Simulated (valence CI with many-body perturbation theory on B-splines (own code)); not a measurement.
**E1 line list for Mc LXXXIV**

Method: relativistic CI+MBPT: four valence electrons over a frozen Dirac-Fock core [Ar] 3d10, radial functions for each j: 11 s, 11 p, 9 d, 7 f, 5 g, 2 h, 1 i, with the one-electron correlation potential Σ1 (screened to all orders), the two-electron term Σ2, the three-electron term Σ3, Breit, model QED; selected single and double excitations, second order for the rest (own B-spline code, finite nucleus).

No measured spectrum was set against this ion. As an estimate, large intervals hold to a few tenths of a per cent, small ones and those within an open d or f shell to about a per cent. The start configuration was taken from a lighter ion of the sequence.

Lines 1 to 50 of 238 in falling wavelength, among levels below 24911 × 10³ cm⁻¹, chosen from the strongest by gf and those to the six lowest levels. Wavelengths and rates use the calculated energies. Electric multipoles are in the length gauge, E1 and E2 with the static RPA response of the core. Weak lines are less certain than strong ones. Lines between different terms over intervals too small for the method are left out, as are lines whose strength nearly cancels. The highest levels of a list are the least certain.

Levels are named by their leading jj configuration (3d3/2^4 stands for four electrons in 3d with j = 3/2), which in mixed levels can hold well under half, so a name can repeat and another be missing. Letters in brackets count levels of one name in rising energy.

```csv
λ vac (Å),Upper,Lower,A (s⁻¹),S (a.u.) with core polarisation,S without
68.83,(4s 4p1/2 4d3/2^2) J=3,(4s^2 4d3/2^2) J=2,3.17e+10,3.57e-02,3.75e-02
64.60,(4s 4p1/2 4p3/2 4d3/2) J=4,(4s^2 4p3/2 4d3/2) J=3,3.83e+10,4.59e-02,4.82e-02
59.91,(4s 4p1/2 4p3/2 4d5/2) J=5,(4s^2 4p3/2 4d5/2) J=4,5.04e+10,5.88e-02,6.18e-02
58.84,(4s 4p1/2^2 4p3/2) J=2,(4s^2 4p1/2 4p3/2) J=2,4.57e+10,2.30e-02,2.41e-02
58.83,(4s 4p1/2 4p3/2^2) J=3,(4s^2 4p3/2^2) J=2,5.18e+10,3.64e-02,3.83e-02
58.82,(4s 4p1/2 4p3/2 4d5/2) J=4 [c],(4s^2 4p3/2 4d5/2) J=3,3.96e+10,3.58e-02,3.76e-02
58.75,(4s 4p1/2^2 4f5/2) J=3,(4s^2 4p1/2 4f5/2) J=2,6.50e+10,4.55e-02,4.77e-02
58.31,(4s 4p1/2^2 4d5/2) J=3,(4s^2 4p1/2 4d5/2) J=3,4.51e+10,3.09e-02,3.24e-02
57.83,(4s 4p1/2 4p3/2 4d5/2) J=3 [b],(4s^2 4p3/2 4d5/2) J=2,4.25e+10,2.84e-02,2.98e-02
57.57,(4s 4p1/2^2 4d5/2) J=3,(4s^2 4p1/2 4d5/2) J=2,6.12e+10,4.03e-02,4.23e-02
57.39,(4s 4p1/2 4p3/2 4d3/2) J=3 [c],(4s^2 4p3/2 4d3/2) J=3,6.58e+10,4.30e-02,4.51e-02
57.38,(4s 4p1/2^2 4f7/2) J=4,(4s^2 4p1/2 4f7/2) J=4,5.06e+10,4.25e-02,4.46e-02
57.26,(4p1/2^2 4p3/2^2) J=2,(4s 4p1/2 4p3/2^2) J=2 [b],4.43e+10,2.05e-02,2.16e-02
57.12,(4s 4p1/2^2 4f7/2) J=4,(4s^2 4p1/2 4f7/2) J=3,8.92e+10,7.38e-02,7.72e-02
56.98,(4s 4p1/2^2 4p3/2) J=2,(4s^2 4p1/2 4p3/2) J=1,5.06e+10,2.31e-02,2.42e-02
56.42,(4s 4p1/2 4p3/2 4d5/2) J=2 [c],(4s^2 4p3/2 4d5/2) J=1,6.26e+10,2.78e-02,2.91e-02
56.37,(4p1/2^2 4p3/2 4d3/2) J=2,(4s 4p1/2 4p3/2 4d3/2) J=2 [b],5.33e+10,2.35e-02,2.47e-02
56.35,(4s 4p1/2^2 4d3/2) J=1,(4s^2 4p1/2 4d3/2) J=2,9.96e+10,2.64e-02,2.77e-02
56.23,(4p1/2^2 4p3/2 4d3/2) J=1,(4s 4p1/2 4p3/2 4d3/2) J=1 [c],7.77e+10,2.04e-02,2.15e-02
56.16,(4s 4p1/2^2 4f5/2) J=2,(4s^2 4p1/2 4f5/2) J=3,1.03e+11,4.51e-02,4.73e-02
56.03,(4s 4p1/2 4p3/2 4d5/2) J=2 [b],(4s^2 4p3/2 4d5/2) J=2,5.44e+10,2.36e-02,2.48e-02
55.97,(4p1/2^2 4p3/2 4d3/2) J=3,(4s 4p1/2 4p3/2 4d3/2) J=3 [c],8.14e+10,4.93e-02,5.18e-02
55.41,(4s 4p1/2^2 4f7/2) J=3,(4s^2 4p1/2 4f7/2) J=4,1.03e+11,6.05e-02,6.34e-02
55.27,(4s 4p1/2^2 4f5/2) J=3,(4s^2 4p1/2 4f5/2) J=3,6.17e+10,3.60e-02,3.78e-02
54.50,(4s 4p1/2^2 4d5/2) J=2,(4s^2 4p1/2 4d5/2) J=3,1.09e+11,4.37e-02,4.58e-02
54.37,(4s 4p1/2^2 4d3/2) J=2,(4s^2 4p1/2 4d3/2) J=2,7.38e+10,2.93e-02,3.07e-02
54.28,(4s 4p1/2 4p3/2 4d5/2) J=3 [d],(4s^2 4p3/2 4d5/2) J=3,6.36e+10,3.51e-02,3.68e-02
53.87,(4s 4p1/2 4p3/2 4d5/2) J=4 [b],(4s^2 4p3/2 4d5/2) J=4,4.21e+10,2.92e-02,3.06e-02
53.60,(4s 4p1/2 4p3/2 4d5/2) J=2 [d],(4s^2 4p3/2 4d5/2) J=3,8.32e+10,3.16e-02,3.31e-02
52.62,(4s 4p1/2^2 4p3/2) J=1,(4s^2 4p1/2 4p3/2) J=2,1.33e+11,2.87e-02,3.01e-02
52.47,(4s 4p1/2 4p3/2^2) J=2 [b],(4s^2 4p3/2^2) J=2,7.91e+10,2.82e-02,2.96e-02
52.23,(4s 4p1/2 4p3/2 4d5/2) J=3 [c],(4s^2 4p3/2 4d5/2) J=4,8.29e+10,4.08e-02,4.28e-02
51.38,(4s 4p1/2 4p3/2 4d5/2) J=4 [c],(4s^2 4p3/2 4d5/2) J=4,3.15e+10,1.90e-02,1.99e-02
51.27,(4s 4p1/2 4p3/2 4d3/2) J=2 [d],(4s^2 4p3/2 4d3/2) J=3,9.06e+10,3.01e-02,3.16e-02
51.22,(4p1/2^2 4p3/2^2) J=2,(4s 4p1/2 4p3/2^2) J=3,1.53e+11,5.06e-02,5.31e-02
51.13,(4s 4p1/2^2 4p3/2) J=1,(4s^2 4p1/2 4p3/2) J=1,4.04e+10,7.99e-03,8.36e-03
50.48,(4p1/2^2 4p3/2 4d3/2) J=3,(4s 4p1/2 4p3/2 4d3/2) J=4,1.73e+11,7.67e-02,8.05e-02
49.80,(4p1/2^2 4p3/2 4d3/2) J=2,(4s 4p1/2 4p3/2 4d3/2) J=3 [a],1.16e+11,3.53e-02,3.70e-02
43.62,(4s 4p1/2^2 4d3/2) J=1,(4s 4p1/2^2 4p3/2) J=1,7.78e+10,9.57e-03,9.95e-03
42.42,(4s 4p1/2^2 4d3/2) J=2,(4s 4p1/2^2 4p3/2) J=1,1.70e+10,3.20e-03,3.35e-03
41.35,(4s^2 4p1/2 4d3/2) J=2,(4s^2 4p1/2 4p3/2) J=2,7.25e+10,1.26e-02,1.31e-02
40.42,(4s^2 4p1/2 4d3/2) J=2,(4s^2 4p1/2 4p3/2) J=1,4.68e+09,7.64e-04,7.90e-04
40.11,(4s 4p1/2^2 4d3/2) J=1,(4s 4p1/2^2 4p3/2) J=2,2.27e+10,2.16e-03,2.25e-03
39.09,(4s 4p1/2^2 4d3/2) J=2,(4s 4p1/2^2 4p3/2) J=2,8.24e+10,1.22e-02,1.26e-02
36.13,(4s^2 4p1/2 4d3/2) J=1,(4s^2 4p1/2 4p3/2) J=1,5.48e+10,3.83e-03,3.96e-03
32.21,(4s 4p1/2^2 4f7/2) J=3,(4s 4p1/2^2 4d5/2) J=2,7.55e+11,8.72e-02,9.01e-02
31.90,(4s^2 4p1/2 4f7/2) J=4,(4s^2 4p1/2 4d5/2) J=3,7.67e+11,1.11e-01,1.14e-01
31.76,(4s^2 4p1/2 4f7/2) J=3,(4s^2 4p1/2 4d5/2) J=2,8.89e+11,9.83e-02,1.02e-01
31.62,(4s 4p1/2^2 4f7/2) J=4,(4s 4p1/2^2 4d5/2) J=3,6.98e+11,9.81e-02,1.01e-01
28.93,(4s 4p1/2^2 4d5/2) J=3,(4s^2 4p1/2 4d3/2) J=2,8.09e+08,6.77e-05,7.01e-05
```

The run behind this took 6 min on one thread of Intel Xeon Platinum 8488C (Sapphire Rapids). The host was shared with other jobs.
